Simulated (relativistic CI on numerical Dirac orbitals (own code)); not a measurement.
**Calculated levels, Md³⁴⁺**

Calculated at this level of theory: Dirac-Coulomb-Breit CI, separate exchange-only KLI orbitals for each configuration, QED by a radiative potential, unscaled Slater integrals (own radial code, finite nucleus).

Configurations in the expansion (outside the closed core [Kr] 4d10): 4f14 5s2 5p5, 4f14 5s 5p6, 4f14 5s2 5p4 5d, 4f14 5s 5p5 5d, 4f14 5s2 5p4 5f, 4f14 5s2 5p4 5g, 4f14 5s 5p5 5f, 4f13 5s2 5p6, 4f14 5p6 5d, 4f14 5s2 5p4 6s, 4f14 5s 5p4 5d2, 4f14 5s2 5p3 5d 5f, 4f14 5s 5p5 5g, 4f14 5s2 5p4 6p, 4f14 5p6 5f, 4f14 5p6 6s, 4f13 5s2 5p5 5d, 4f14 5s 5p4 5d 6s, 4f14 5s2 5p3 5f 6s, 4f14 5s 5p5 6s, 4f14 5s2 5p4 6d, 4f14 5p6 5g, 4f14 5s 5p4 5d 5g, 4f14 5s 5p5 6p, 4f14 5s2 5p3 5d2, 4f14 5s2 5p2 5d3, 4f14 5s 5p3 5d3, 4f14 5s2 5p2 5d2 5f, 4f14 5s2 5p2 5d2 5g, 4f14 5s 5p3 5d2 5f, 4f14 5s2 5p3 6s2, 4f14 5s2 5p2 5d 6s2, 4f14 5s 5p3 5d 6s2, 4f14 5s2 5p2 5f 6s2, 4f14 5s2 5p2 5g 6s2, 4f14 5s 5p3 5f 6s2. Double excitations out of closed p, d and f shells are left out; levels of such configurations are missing from the list, as are those of other unlisted configurations, and high levels can miss mixing partners. These lack a partner that the ground configuration has and come out too high: 4f14 5s2 5p4 6s, 4f14 5s 5p5 5g, 4f14 5s2 5p4 6p, 4f13 5s2 5p5 5d, 4f14 5s 5p5 6s.

The lowest level is 4f14 5s2 5p5 2P°_3/2, with 99 % of that term; Hund's rules for 4f14 5s2 5p5 give 2P° with J = 3/2, in agreement.

```tsv
No.	Configuration	Term	J	E (eV)	%	Next component (%)	jj configuration (%)
1	4f14 5s2 5p5	2P°	3/2	0.000	99	1 4f14 5s2 5p3 5d2 2P°	5p3/2^3 (99)
2	4f14 5s2 5p4 5d	4D	3/2	126.901	35	33 2D	5p3/2^2 5d3/2 (99)
3	4f14 5s2 5p5	2P°	1/2	127.201	99	1 4f14 5s2 5p3 5d2 2P°	5p1/2 5p3/2^4 (99)
4	4f14 5s2 5p4 5d	4D	5/2	129.049	39	22 2F	5p3/2^2 5d3/2 (95)
5	4f14 5s2 5p4 5d	4P	1/2	129.290	48	28 2P	5p3/2^2 5d3/2 (97)
6	4f14 5s2 5p4 5d	2F	7/2	130.591	35	29 4F	5p3/2^2 5d3/2 (99)
7	4f14 5s2 5p4 5d	2D	3/2	136.859	64	18 4F	5p3/2^2 5d3/2 (97)
8	4f14 5s2 5p4 5d	2F	7/2	149.759	49	41 4D	5p3/2^2 5d5/2 (99)
9	4f14 5s2 5p4 5d	4F	9/2	150.513	68	32 2G	5p3/2^2 5d5/2 (99)
10	4f14 5s2 5p4 5d	2P	1/2	153.180	56	23 2S	5p3/2^2 5d5/2 (95)
11	4f14 5s2 5p4 5d	2D	5/2	160.206	55	21 4P	5p3/2^2 5d5/2 (99)
12	4f14 5s2 5p4 5d	2P	3/2	164.395	40	33 2D	5p3/2^2 5d5/2 (96)
13	4f14 5s2 5p4 5d	2D	5/2	167.214	55	15 4D	5p3/2^2 5d5/2 (94)
14	4f14 5s 5p6	2S	1/2	219.343	87	7 4f14 5s2 5p4 5d 4P	5s (87)
15	4f14 5s2 5p4 5d	4D	1/2	250.364	80	15 2P	5p1/2 5p3/2^3 5d3/2 (97)
16	4f14 5s2 5p4 5d	4D	3/2	254.027	33	32 4F	5p1/2 5p3/2^3 5d3/2 (96)
17	4f14 5s2 5p4 5d	4F	5/2	256.744	49	36 2F	5p1/2 5p3/2^3 5d3/2 (99)
18	4f14 5s2 5p4 5d	2G	7/2	257.600	59	25 2F	5p1/2 5p3/2^3 5d3/2 (99)
19	4f14 5s2 5p3 5d2	4F°	3/2	259.698	29	25 2D°	5p3/2 5d3/2^2 (98)
20	4f14 5s2 5p3 5d2	4F°	5/2	262.084	25	21 2F°	5p3/2 5d3/2^2 (95)
21	4f14 5s2 5p3 5d2	4D°	1/2	262.084	47	25 2P°	5p3/2 5d3/2^2 (97)
22	4f14 5s2 5p3 5d2	2G°	7/2	263.028	23	20 2F°	5p3/2 5d3/2^2 (96)
23	4f14 5s2 5p4 5d	2D	5/2	268.945	48	26 2F	5p1/2 5p3/2^3 5d3/2 (97)
24	4f14 5s2 5p3 5d2	2P°	3/2	269.064	19	17 4P°	5p3/2 5d3/2^2 (93)
25	4f14 5s2 5p4 5d	2S	1/2	269.137	35	29 2P	5p1/2 5p3/2^3 5d3/2 (89)
26	4f14 5s2 5p4 5d	2P	3/2	269.185	44	23 4P	5p1/2 5p3/2^3 5d3/2 (95)
27	4f14 5s2 5p4 5d	4D	7/2	274.893	45	38 4F	5p1/2 5p3/2^3 5d5/2 (99)
28	4f14 5s2 5p4 5d	2P	3/2	277.877	50	19 4P	5p1/2 5p3/2^3 5d5/2 (98)
29	4f14 5s2 5p4 5d	2F	5/2	279.256	46	19 4P	5p1/2 5p3/2^3 5d5/2 (99)
30	4f14 5s2 5p4 5d	2G	9/2	279.320	67	31 4F	5p1/2 5p3/2^3 5d5/2 (99)
31	4f14 5s2 5p4 5d	2D	5/2	281.579	52	29 4P	5p1/2 5p3/2^3 5d5/2 (98)
32	4f14 5s2 5p3 5d2	4G°	9/2	282.355	32	18 6F°	5p3/2 5d3/2 5d5/2 (99)
33	4f14 5s2 5p3 5d2	2F°	7/2	283.346	23	19 4F°	5p3/2 5d3/2 5d5/2 (97)
34	4f14 5s2 5p4 5d	2F	7/2	284.407	74	13 4F	5p1/2 5p3/2^3 5d5/2 (99)
35	4f14 5s2 5p3 5d2	4D°	5/2	286.112	26	23 4P°	5p3/2 5d3/2 5d5/2 (98)
36	4f14 5s2 5p3 5d2	4P°	1/2	286.622	46	22 2S°	5p3/2 5d3/2 5d5/2 (96)
37	4f14 5s2 5p3 5d2	4D°	3/2	286.766	33	16 2D°	5p3/2 5d3/2 5d5/2 (94)
38	4f14 5s2 5p3 5d2	2F°	5/2	287.153	26	17 4D°	5p3/2 5d3/2 5d5/2 (95)
39	4f14 5s2 5p3 5d2	4G°	11/2	287.454	36	35 2H°	5p3/2 5d3/2 5d5/2 (94)
40	4f14 5s2 5p3 5d2	2F°	7/2	288.718	30	24 2G°	5p3/2 5d3/2 5d5/2 (93)
41	4f14 5s2 5p3 5d2	2G°	9/2	293.723	33	24 2H°	5p3/2 5d3/2 5d5/2 (82)
42	4f14 5s2 5p3 5d2	2G°	7/2	293.972	19	18 4F°	5p3/2 5d3/2 5d5/2 (88)
43	4f14 5s2 5p3 5d2	2D°	5/2	294.740	24	20 2F°	5p3/2 5d3/2 5d5/2 (91)
44	4f14 5s2 5p3 5d2	2P°	3/2	295.977	25	20 4F°	5p3/2 5d3/2 5d5/2 (94)
45	4f14 5s2 5p4 5d	2D	3/2	296.029	66	13 2P	5p1/2 5p3/2^3 5d5/2 (92)
```

Energies count from the lowest computed level; ° marks odd parity. Filled j subshells are mostly left out of the jj labels.

The mean weight of the leading LS term, summed over parents, in these 45 levels is 46 %, and that of the leading jj configuration (from the same eigenvectors) 96 %, so jj coupling describes them better and the LS labels are nominal.

At this charge energies of transitions that change n are usually good to better than 1 %, and those within a shell (Δn = 0) to a few per cent.

LS names give the leading component of a level, which can be under half, so a name can repeat, a term be missing and a line seem to break the LS rules.

Timing: the run behind this took 13 s of wall time on one thread of AMD EPYC 9R45 (Zen 5). The host was shared with other jobs, which can slow a run.
